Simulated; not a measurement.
Ag(pzH)Br (C3H4AgBrN2), relaxed as a singlet with RKS PBE0-D4/def2-SVP, starting from the GFN2-xTB geometry. Force threshold 0.02 eV/Å.

In the def2 sets Ag takes a core potential; there is no spin–orbit coupling. Another isomer (singlet) lies 0.22 eV lower at PBE0-D4/def2-TZVP; other spin states weren't run for this one.

Start:

```xyz
11

Ag    1.269   -1.765    1.672
Br    2.444   -3.315    2.993
C    -0.750    0.499    0.661
C    -1.148    1.250   -0.448
C    -0.344    0.814   -1.476
N     0.226   -0.331    0.333
N     0.463   -0.130   -0.965
H    -1.128    0.532    1.664
H    -1.912    1.997   -0.486
H    -0.295    1.107   -2.505
H     1.176   -0.659   -1.443
```

| step | energy (eV) | largest force component (eV/Å) | SCF passes |
| --- | --- | --- | --- |
| 1 | -80174.9230 | 1.102 | 18 |
| 2 | -80174.9847 | 0.304 | 22 |
| 3 | -80174.9886 | 0.068 | 23 |
| 4 | -80174.9889 | 0.033 | 15 |
| 5 | -80174.9891 | 0.039 | 23 |
| 6 | -80174.9892 | 0.011 | 15 |

Force components are those of the run's own axes.

End:

Cartesian coordinates in Å:
```
Ag 1.260 -1.731 1.597
Br 2.472 -3.324 2.921
C -0.771 0.517 0.677
C -1.154 1.256 -0.454
C -0.331 0.797 -1.466
N 0.212 -0.327 0.373
N 0.464 -0.143 -0.923
H -1.159 0.556 1.693
H -1.925 2.018 -0.524
H -0.254 1.069 -2.517
H 1.187 -0.688 -1.377
```

By distances, no bond broke or formed. The bond that changes most is Ag1–N6, from 2.22 to 2.14 Å (atoms count from 1).

No frequencies were taken in this run, so the end may be a saddle point.

Hardware: 4 threads of Arm Neoverse V1 on a shared host. Wall time 29 s.
